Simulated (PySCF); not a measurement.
Intended: H₃P₂, doublet, geometry from GFN2-xTB, CASSCF(7,5)/cc-pVDZ run with PySCF.

The PySCF input:
```python
from pyscf import gto, scf, mcscf
import numpy

mol = gto.M(
    atom='''
P     0.913662   -0.423378    0.454129
P    -0.840740    0.324072   -0.485073
H     1.709964    0.586805   -0.097796
H    -1.077500    1.407410    0.363085
H    -1.726302   -0.504621    0.198861
''',
    basis='cc-pvdz',
    charge=0,
    spin=1,
    verbose=4,
)

mf = scf.ROHF(mol)
mf.kernel()
mc = mcscf.CASSCF(mf, 52, 7)
mc.fix_spin_(ss=0.75)
mc.kernel()
occ = numpy.linalg.eigvalsh(mc.fcisolver.make_rdm1(mc.ci, mc.ncas, mc.nelecas))[::-1]
ss = mc.fcisolver.spin_square(mc.ci, mc.ncas, mc.nelecas)[0]
print('natural occupations', occ.round(4), ' <S^2>', round(ss, 4))
```

The log (banner, timings and long lists left out):

```
DIIS = <class 'pyscf.scf.diis.CDIIS'>
diis_start_cycle = 1
diis_space = 8
diis_damp = 0
SCF conv_tol = 1e-09
SCF conv_tol_grad = None
SCF max_cycles = 50
direct_scf = True
direct_scf_tol = 1e-13
num. doubly occ = 16  num. singly occ = 1
Set gradient conv threshold to 3.16228e-05
init E= -683.105227947543
  HOMO = -0.155858738493399  LUMO = 0.0906862746897876  gap/eV = 6.70883
cycle= 1 E= -683.159088559262  delta_E= -0.0539  |g|= 0.193  |ddm|= 1.31
  HOMO = -0.154652695900422  LUMO = 0.136133051216305  gap/eV = 7.91268
cycle= 2 E= -683.185764238771  delta_E= -0.0267  |g|= 0.0737  |ddm|= 0.226
  HOMO = -0.154084517624552  LUMO = 0.150555466226534  gap/eV = 8.28968
cycle= 3 E= -683.189788494757  delta_E= -0.00402  |g|= 0.0253  |ddm|= 0.0994
  HOMO = -0.14910437883939  LUMO = 0.153018696129077  gap/eV = 8.22119
cycle= 4 E= -683.190553707613  delta_E= -0.000765  |g|= 0.00752  |ddm|= 0.0463
  HOMO = -0.151863103807218  LUMO = 0.152349703723834  gap/eV = 8.27805
cycle= 5 E= -683.190614779113  delta_E= -6.11e-05  |g|= 0.0025  |ddm|= 0.014
  HOMO = -0.151259450802875  LUMO = 0.152576327896405  gap/eV = 8.26779
cycle= 6 E= -683.190623103772  delta_E= -8.32e-06  |g|= 0.000905  |ddm|= 0.00497
  HOMO = -0.151463582996223  LUMO = 0.152484073433465  gap/eV = 8.27084
cycle= 7 E= -683.190625332138  delta_E= -2.23e-06  |g|= 0.000446  |ddm|= 0.00258
  HOMO = -0.151467243831963  LUMO = 0.152487551948759  gap/eV = 8.27103
cycle= 8 E= -683.190626275785  delta_E= -9.44e-07  |g|= 0.000192  |ddm|= 0.00212
  HOMO = -0.151471817991253  LUMO = 0.15248791069109  gap/eV = 8.27117
cycle= 9 E= -683.190626516781  delta_E= -2.41e-07  |g|= 7.32e-05  |ddm|= 0.00126
  HOMO = -0.151480296568878  LUMO = 0.152485397334357  gap/eV = 8.27133
cycle= 10 E= -683.190626547286  delta_E= -3.05e-08  |g|= 2.32e-05  |ddm|= 0.00055
  HOMO = -0.151478309751076  LUMO = 0.152485918423799  gap/eV = 8.27129
cycle= 11 E= -683.190626548798  delta_E= -1.51e-09  |g|= 7.97e-06  |ddm|= 9.62e-05
  HOMO = -0.151479232649074  LUMO = 0.152485476133553  gap/eV = 8.27130
cycle= 12 E= -683.190626548977  delta_E= -1.78e-10  |g|= 1.87e-06  |ddm|= 4.3e-05
  HOMO = -0.151478818473034  LUMO = 0.152485687209457  gap/eV = 8.27130
Extra cycle  E= -683.190626548981  delta_E= -4.32e-12  |g|= 8.77e-07  |ddm|= 3.46e-06
converged SCF energy = -683.190626548981
Traceback (most recent call last):
  File "input.py", line 22, in <module>
  File "site-packages/pyscf/mcscf/mc1step.py", line 870, in kernel
  File "site-packages/pyscf/mcscf/casci.py", line 878, in check_sanity
AssertionError
```

Question: Why isn't this the intended calculation, and what should change?

Answer: The active space reaches past the basis. The run stops with an error: `AssertionError`. Mend: 5 orbitals.
```diff
 mf.kernel()
-mc = mcscf.CASSCF(mf, 52, 7)
+mc = mcscf.CASSCF(mf, 5, 7)
 mc.fix_spin_(ss=0.75)
```
The mended run converges to -683.20525 Eh.
